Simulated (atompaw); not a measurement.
**osmium PAW (atompaw): all-electron and pseudo phase curves**

osmium (Os), PAW, made with atompaw 4.2.0.5 (LDA (PW92), scalar-relativistic). Core [Kr] 4d10 4f14, reference 5s2 5p6 5d6 6s1.5 6p0 (charge +0.5). Waves: 5s (bound): rc 1.85 bohr; 6s (bound): rc 1.40 bohr; 5p (bound): rc 1.45 bohr; 6p (bound, empty): rc 2.50 bohr; 5d (bound): rc 2.50 bohr; 5d channel at 3.4 Ry: rc 2.50 bohr. Local part: troulliermartins scheme with l = 3 at 0 Ry, radius 2.00 bohr. Core correction: smooth core density matched at 1.70 bohr. Augmentation charge: sinc compensation charge, radius 1.90 bohr; PAW radius 2.50 bohr; waves and projectors: custom rrkj vanderbiltortho.

The phase is arctan(r·u′/u) with u = r·R(r), unwrapped; energies in Ry, scanned from -9 to 5 Ry. A pole is an energy at which the radial function vanishes at the test radius. The pseudo phase is shifted by a multiple of π to meet the all-electron one at the reference energy, and phase errors are pseudo minus all-electron; the curves can meet again beyond the range given. Levels narrower than the energy grid can be missing from the lists of poles.

| channel | radius (bohr) | reference energy (Ry) | poles, all-electron | poles, pseudo | unbroken range about the reference energy with phases within 0.05 rad | phase error 1 Ry above the reference energy (rad) |
| --- | --- | --- | --- | --- | --- | --- |
| s | 2.50 | -0.72 | -7.01, 1.98 | -7.01, 1.94 | below 4.2 | -0.001 |
| p | 2.50 | -0.31 | -3.96, 3.83 | -3.96, 2.79 | below 0.6 | -0.054 |
| d | 2.50 | -0.76 | -0.19 | -0.20 | the whole range | -0.004 |

Phases in the d channel:

| E (Ry) | all-electron | pseudo |
| --- | --- | --- |
| -9.00 | 1.434 | 1.433 |
| -8.76 | 1.432 | 1.431 |
| -8.52 | 1.430 | 1.429 |
| -8.28 | 1.428 | 1.427 |
| -8.04 | 1.425 | 1.424 |
| -7.80 | 1.423 | 1.422 |
| -7.56 | 1.421 | 1.419 |
| -7.32 | 1.418 | 1.417 |
| -7.08 | 1.415 | 1.414 |
| -6.84 | 1.412 | 1.411 |
| -6.60 | 1.409 | 1.407 |
| -6.36 | 1.405 | 1.404 |
| -6.12 | 1.402 | 1.400 |
| -5.88 | 1.398 | 1.397 |
| -5.64 | 1.394 | 1.392 |
| -5.40 | 1.389 | 1.388 |
| -5.16 | 1.385 | 1.383 |
| -4.92 | 1.379 | 1.377 |
| -4.68 | 1.374 | 1.372 |
| -4.44 | 1.367 | 1.365 |
| -4.20 | 1.360 | 1.358 |
| -3.96 | 1.353 | 1.350 |
| -3.72 | 1.344 | 1.341 |
| -3.48 | 1.333 | 1.331 |
| -3.24 | 1.321 | 1.319 |
| -3.00 | 1.308 | 1.304 |
| -2.76 | 1.290 | 1.287 |
| -2.52 | 1.269 | 1.266 |
| -2.28 | 1.242 | 1.238 |
| -2.04 | 1.204 | 1.199 |
| -1.80 | 1.147 | 1.143 |
| -1.56 | 1.053 | 1.047 |
| -1.32 | 0.860 | 0.853 |
| -1.08 | 0.321 | 0.314 |
| -0.84 | -0.776 | -0.776 |
| -0.60 | -1.301 | -1.302 |
| -0.36 | -1.495 | -1.497 |
| -0.12 | -1.594 | -1.597 |
| 0.12 | -1.659 | -1.662 |
| 0.36 | -1.708 | -1.712 |
| 0.60 | -1.751 | -1.756 |
| 0.84 | -1.793 | -1.798 |
| 1.08 | -1.837 | -1.843 |
| 1.32 | -1.887 | -1.894 |
| 1.56 | -1.947 | -1.955 |
| 1.80 | -2.025 | -2.034 |
| 2.04 | -2.133 | -2.144 |
| 2.28 | -2.295 | -2.307 |
| 2.52 | -2.551 | -2.564 |
| 2.76 | -2.946 | -2.957 |
| 3.00 | -3.429 | -3.434 |
| 3.24 | -3.829 | -3.830 |
| 3.48 | -4.088 | -4.088 |
| 3.72 | -4.250 | -4.251 |
| 3.96 | -4.357 | -4.359 |
| 4.20 | -4.432 | -4.435 |
| 4.44 | -4.487 | -4.492 |
| 4.68 | -4.529 | -4.536 |
| 4.92 | -4.563 | -4.571 |

Cost: the atompaw run behind this took 29 s of wall time on one thread (processor not recorded).
